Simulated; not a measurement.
A nudged elastic band was laid between two geometries of F$_{2}$H$_{5}$W (8 atoms, charge 0, multiplicity 2).

Computed with UKS B3LYP-D4/def2-SVP.

| Property | Result |
| --- | --- |
| movable images | 7 |
| climbing image | yes |
| spring | 5.0 eV/Å² |
| optimiser | quadratic models (default) |
| start path | through a guess of the saddle point |
| force threshold | 0.05 eV/Å |
| iteration limit | 56 |
| end points | relaxed |

Image 0:

```xyz
8
Properties=species:S:1:pos:R:3
W 0.536 0.069 0.557
H -1.453 -0.526 0.738
F 2.381 0.244 0.339
H 0.019 1.422 -0.311
H -1.537 0.255 0.658
H 0.333 -1.506 -0.019
H -0.275 -0.166 -0.920
F 0.126 0.209 2.398
```

Image 8:

```xyz
8
Properties=species:S:1:pos:R:3
W 0.329 0.175 0.011
H -0.975 -0.604 2.358
F 1.889 0.513 0.957
H -0.172 1.409 -1.029
H -1.230 0.647 0.544
H -0.271 -1.412 -0.172
H 0.604 -0.183 -1.619
F -0.043 -0.546 2.390
```

Q: Which bonds break or form, and what moves?

A: Bonds broken: W1–H2, H2–H5. Bonds formed: H2–F8.

Q: Give the energies along the band, and the barrier.

A: The forces met the threshold. The highest image is number 4 of 0 to 8, 34.8 kcal/mol above the first end and 9.5 kcal/mol above the last; the last end lies 25.3 kcal/mol above the first. The profile has 3 maxima (images 1, 4, 6) with wells between them (images 2, 5): this band takes more than one step, which may be the mechanism or a detour left from its start path. A vibrational analysis at the climbing image gives one clearly imaginary mode, 863i cm⁻¹: a first-order saddle point.

| image | path coordinate (Å) | energy (kcal/mol) | W1–H2 (Å) | H2–H5 (Å) | H2–F8 (Å) |
| --- | --- | --- | --- | --- | --- |
| 0 | 0.00 | 0.0 | 2.08 | 0.79 | 2.41 |
| 1 | 0.93 | 1.1 | 2.25 | 0.77 | 2.23 |
| 2 | 1.86 | 0.4 | 2.07 | 0.79 | 2.40 |
| 3 | 2.79 | 9.6 | 2.12 | 0.78 | 1.84 |
| 4 | 3.72 | 34.8 | 1.99 | 0.99 | 1.21 |
| 5 | 4.54 | 25.6 | 2.53 | 1.72 | 0.94 |
| 6 | 5.36 | 26.3 | 2.67 | 1.75 | 0.94 |
| 7 | 6.18 | 26.0 | 2.66 | 1.76 | 0.94 |
| 8 | 7.01 | 25.3 | 2.79 | 2.22 | 0.93 |

Q: What is the geometry of the highest image?

A: 
```xyz
8
Properties=species:S:1:pos:R:3:forces:R:3
W 0.374 -0.096 0.183 0.00 0.00 0.00
H -0.852 0.084 1.739 0.00 0.00 0.00
F 2.193 -0.071 0.518 0.00 0.00 0.00
H -0.392 1.357 -0.172 0.00 0.00 0.00
H -1.299 -0.373 0.987 0.00 0.00 0.00
H -0.135 -1.514 -0.588 0.00 0.00 0.00
H 0.097 0.084 -1.483 0.00 0.00 0.00
F 0.144 0.530 2.256 0.00 0.00 0.00
```

Run time: 13 min on 2 threads of Arm Neoverse V1 (shared host), peak memory 0.23 GiB.
